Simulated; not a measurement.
Input:

Input:
```yaml
crystal:
  periodic: [false, false, false]
  atoms:
    - {symbol: Ba, position_ang: [-0.01060137, 0.50276458, 0.12137069]}
    - {symbol: Cl, position_ang: [1.80171731, -0.38564381, -1.87680956]}
    - {symbol: Cl, position_ang: [-1.76679514, -1.27052188, 1.47700023]}
basis:
  gaussian:
    orbitals: def2-TZVPP
hamiltonian:
  xc: pbe
total_charge: -1
magnetization: {spin_polarized: true, initial_magnetization: 1}
correlation: {method: rpa, electrons: outside_noble_gas}
```

### Question
Which total energy does the run end on?

### Answer
-945.00553 Eh (RPA@PBE/def2-TZVPP). The basis has 124 functions.
